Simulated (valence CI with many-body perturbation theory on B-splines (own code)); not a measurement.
**E1 transitions of Db98+**

Computed by relativistic CI+MBPT: five valence electrons over a frozen Dirac-Fock core [He], a basis of 9 s, 9 p, 8 d, 6 f, 3 g, 1 h functions for each j, with the one-electron correlation potential Σ1 (screened to all orders), the two-electron term Σ2, the three-electron term Σ3, Breit, model QED; selected single and double excitations, second order for the rest (own B-spline code, finite nucleus).

The last digits are not significant, and no measured levels were compared; by estimate large intervals hold to a few tenths of a per cent, small ones and those within an open d or f shell to about a per cent. Among the levels kept, up to 1500 cm⁻¹ of a level comes from second order outside the variational space, and about a tenth of that is noise between levels of different J, which matters for small intervals.

Lines 1 to 50 of 263 in falling wavelength, among levels below 2097.3 Ry, chosen from the strongest by gf and those to the six lowest levels. Wavelengths and rates use the calculated energies. Electric multipoles are in the length gauge, E1 and E2 with the static RPA response of the core. Weak lines are less certain than strong ones. Lines between different terms over intervals too small for the method are left out, as are lines whose strength nearly cancels. The highest levels of a list are the least certain.

Levels are named by their leading jj configuration (3d3/2^4 stands for four electrons in 3d with j = 3/2), which in mixed levels can hold well under half, so a name can repeat and another be missing. Letters in brackets count levels of one name in rising energy.

```
λ vac (nm)                               Upper                               Lower   A (s⁻¹)  S (a.u.) with core polarisation  S without
     10.65          (2s^2 2p1/2^2 4f7/2) J=7/2          (2s^2 2p1/2^2 4d5/2) J=5/2  1.80e+10                         8.61e-02   8.61e-02
     5.292          (2s^2 2p1/2^2 4f5/2) J=5/2          (2s^2 2p1/2^2 4d3/2) J=3/2  1.36e+11                         5.97e-02   5.97e-02
     4.675          (2s^2 2p1/2^2 4d5/2) J=5/2          (2s^2 2p1/2^2 4p3/2) J=3/2  3.30e+11                         9.97e-02   9.97e-02
     2.087          (2s 2p1/2^2 2p3/2^2) J=5/2          (2s^2 2p1/2 2p3/2^2) J=5/2  4.55e+10                         1.22e-03   1.23e-03
     2.046  (2s^2 2p1/2 2p3/2 3d5/2) J=5/2 [a]  (2s^2 2p1/2 2p3/2 3p3/2) J=5/2 [b]  1.95e+11                         4.96e-03   4.96e-03
     2.044  (2s^2 2p1/2 2p3/2 3d5/2) J=3/2 [b]  (2s^2 2p1/2 2p3/2 3p3/2) J=1/2 [b]  4.20e+11                         7.08e-03   7.08e-03
     2.035  (2s^2 2p1/2 2p3/2 3d5/2) J=3/2 [a]  (2s^2 2p1/2 2p3/2 3p3/2) J=3/2 [b]  2.96e+11                         4.94e-03   4.94e-03
     2.033          (2s 2p1/2^2 2p3/2^2) J=5/2          (2s^2 2p1/2 2p3/2^2) J=3/2  5.81e+10                         1.45e-03   1.45e-03
     1.975  (2s^2 2p1/2 2p3/2 3d5/2) J=5/2 [b]  (2s^2 2p1/2 2p3/2 3p3/2) J=3/2 [b]  5.67e+11                         1.29e-02   1.29e-02
     1.965  (2s^2 2p1/2 2p3/2 3d5/2) J=7/2 [b]  (2s^2 2p1/2 2p3/2 3p3/2) J=5/2 [b]  8.17e+11                         2.45e-02   2.45e-02
     1.955          (2s^2 2p1/2^2 3d5/2) J=5/2          (2s^2 2p1/2^2 3p3/2) J=3/2  1.05e+12                         2.31e-02   2.31e-02
     1.932  (2s^2 2p1/2 2p3/2 3d5/2) J=7/2 [a]  (2s^2 2p1/2 2p3/2 3p3/2) J=5/2 [a]  1.12e+12                         3.20e-02   3.20e-02
     1.930      (2s^2 2p1/2 2p3/2 3d5/2) J=9/2      (2s^2 2p1/2 2p3/2 3p3/2) J=7/2  1.08e+12                         3.82e-02   3.82e-02
     1.887  (2s^2 2p1/2 2p3/2 3d5/2) J=5/2 [a]  (2s^2 2p1/2 2p3/2 3p3/2) J=3/2 [a]  7.47e+11                         1.49e-02   1.49e-02
     1.885  (2s^2 2p1/2 2p3/2 3d5/2) J=3/2 [a]  (2s^2 2p1/2 2p3/2 3p3/2) J=1/2 [a]  6.53e+11                         8.63e-03   8.63e-03
     1.838          (2s 2p1/2^2 2p3/2^2) J=1/2          (2s^2 2p1/2 2p3/2^2) J=1/2  1.45e+11                         8.89e-04   8.90e-04
     1.821  (2s^2 2p1/2 2p3/2 3d5/2) J=7/2 [b]      (2s^2 2p1/2 2p3/2 3p3/2) J=7/2  2.62e+11                         6.24e-03   6.24e-03
     1.768  (2s^2 2p1/2 2p3/2 3d5/2) J=3/2 [b]  (2s^2 2p1/2 2p3/2 3p3/2) J=3/2 [a]  5.49e+11                         5.99e-03   5.99e-03
     1.593          (2s 2p1/2^2 2p3/2^2) J=3/2          (2s^2 2p1/2 2p3/2^2) J=5/2  1.77e+11                         1.41e-03   1.41e-03
     1.562          (2s 2p1/2^2 2p3/2^2) J=3/2          (2s^2 2p1/2 2p3/2^2) J=3/2  4.84e+10                         3.64e-04   3.65e-04
     1.230          (2s^2 2p1/2^2 4d3/2) J=3/2          (2s^2 2p1/2^2 4p1/2) J=1/2  1.34e+13                         4.94e-02   4.94e-02
     1.207          (2s^2 2p1/2^2 4p3/2) J=3/2             (2s^2 2p1/2^2 4s) J=1/2  1.64e+13                         5.70e-02   5.70e-02
    0.5289  (2s 2p1/2^2 2p3/2 3p3/2) J=5/2 [a]     (2s 2p1/2^2 2p3/2 3s) J=3/2 [b]  3.29e+12                         1.44e-03   1.44e-03
    0.5194  (2s^2 2p1/2 2p3/2 3d3/2) J=5/2 [b]  (2s^2 2p1/2 2p3/2 3p1/2) J=3/2 [b]  2.65e+13                         1.10e-02   1.10e-02
    0.5182  (2s^2 2p1/2 2p3/2 3d3/2) J=3/2 [b]  (2s^2 2p1/2 2p3/2 3p1/2) J=3/2 [b]  2.52e+13                         6.91e-03   6.91e-03
    0.5143  (2s^2 2p1/2 2p3/2 3d3/2) J=1/2 [b]  (2s^2 2p1/2 2p3/2 3p1/2) J=3/2 [b]  2.96e+13                         3.97e-03   3.97e-03
    0.5105  (2s^2 2p1/2 2p3/2 3d5/2) J=5/2 [b]     (2s 2p1/2^2 2p3/2 3s) J=3/2 [b]  7.94e+12                         3.13e-03   3.13e-03
    0.5084  (2s 2p1/2^2 2p3/2 3d3/2) J=5/2 [a]  (2s 2p1/2^2 2p3/2 3p1/2) J=3/2 [a]  2.12e+13                         8.25e-03   8.25e-03
    0.5073  (2s 2p1/2^2 2p3/2 3d3/2) J=5/2 [a]      (2s 2p1/2^2 2p3/2 3p1/2) J=5/2  2.43e+13                         9.41e-03   9.41e-03
    0.5069  (2s 2p1/2^2 2p3/2 3d3/2) J=3/2 [b]      (2s 2p1/2^2 2p3/2 3p1/2) J=1/2  2.53e+13                         6.50e-03   6.50e-03
    0.5069  (2s 2p1/2^2 2p3/2 3d3/2) J=3/2 [b]  (2s 2p1/2^2 2p3/2 3p1/2) J=3/2 [b]  1.99e+13                         5.13e-03   5.13e-03
    0.5068          (2s^2 2p1/2^2 3d3/2) J=3/2          (2s^2 2p1/2^2 3p1/2) J=1/2  4.56e+13                         1.17e-02   1.17e-02
    0.5065  (2s 2p1/2^2 2p3/2 3p3/2) J=3/2 [a]     (2s 2p1/2^2 2p3/2 3s) J=3/2 [a]  4.86e+13                         1.25e-02   1.25e-02
    0.5062  (2s 2p1/2^2 2p3/2 3d3/2) J=5/2 [b]  (2s 2p1/2^2 2p3/2 3p1/2) J=3/2 [b]  4.62e+13                         1.77e-02   1.77e-02
    0.5060  (2s 2p1/2^2 2p3/2 3d3/2) J=3/2 [a]  (2s 2p1/2^2 2p3/2 3p1/2) J=3/2 [a]  3.66e+13                         9.37e-03   9.37e-03
    0.5060  (2s^2 2p1/2 2p3/2 3d3/2) J=5/2 [a]      (2s^2 2p1/2 2p3/2 3p1/2) J=5/2  1.15e+13                         4.41e-03   4.41e-03
    0.5053      (2s 2p1/2^2 2p3/2 3d3/2) J=7/2      (2s 2p1/2^2 2p3/2 3p1/2) J=5/2  4.58e+13                         2.34e-02   2.34e-02
    0.5049  (2s 2p1/2^2 2p3/2 3d3/2) J=3/2 [a]      (2s 2p1/2^2 2p3/2 3p1/2) J=5/2  9.53e+12                         2.42e-03   2.42e-03
    0.5045  (2s^2 2p1/2 2p3/2 3d3/2) J=5/2 [a]  (2s^2 2p1/2 2p3/2 3p1/2) J=3/2 [a]  3.43e+13                         1.31e-02   1.31e-02
    0.5044  (2s^2 2p1/2 2p3/2 3p3/2) J=1/2 [a]     (2s^2 2p1/2 2p3/2 3s) J=3/2 [b]  1.58e+13                         2.00e-03   2.00e-03
    0.5038  (2s^2 2p1/2 2p3/2 3d3/2) J=3/2 [a]  (2s^2 2p1/2 2p3/2 3p1/2) J=3/2 [a]  1.66e+13                         4.18e-03   4.18e-03
    0.5037  (2s^2 2p1/2 2p3/2 3p3/2) J=3/2 [a]     (2s^2 2p1/2 2p3/2 3s) J=3/2 [b]  3.77e+13                         9.50e-03   9.50e-03
    0.5033  (2s 2p1/2^2 2p3/2 3p3/2) J=5/2 [b]     (2s 2p1/2^2 2p3/2 3s) J=3/2 [b]  5.06e+13                         1.91e-02   1.91e-02
    0.5033  (2s 2p1/2^2 2p3/2 3d3/2) J=1/2 [a]  (2s 2p1/2^2 2p3/2 3p1/2) J=3/2 [a]  4.72e+13                         5.93e-03   5.93e-03
    0.5031  (2s^2 2p1/2 2p3/2 3d3/2) J=3/2 [a]      (2s^2 2p1/2 2p3/2 3p1/2) J=1/2  2.57e+13                         6.47e-03   6.47e-03
    0.5031      (2s^2 2p1/2 2p3/2 3d3/2) J=7/2      (2s^2 2p1/2 2p3/2 3p1/2) J=5/2  4.64e+13                         2.33e-02   2.33e-02
    0.5027  (2s 2p1/2^2 2p3/2 3d3/2) J=1/2 [b]      (2s 2p1/2^2 2p3/2 3p1/2) J=1/2  4.13e+13                         5.18e-03   5.18e-03
    0.5022  (2s^2 2p1/2 2p3/2 3p3/2) J=1/2 [a]         (2s^2 2p1/2 2p3/2 3s) J=1/2  4.02e+13                         5.03e-03   5.03e-03
    0.5015  (2s^2 2p1/2 2p3/2 3p3/2) J=3/2 [a]         (2s^2 2p1/2 2p3/2 3s) J=1/2  1.39e+13                         3.45e-03   3.45e-03
    0.5009  (2s^2 2p1/2 2p3/2 3p3/2) J=3/2 [a]         (2s^2 2p1/2 2p3/2 3s) J=5/2  8.29e+12                         2.06e-03   2.06e-03
```

The calculation behind this took 2.8 min (wall time) on one thread of Arm Neoverse V1. The host was shared with other jobs, which can slow a run.
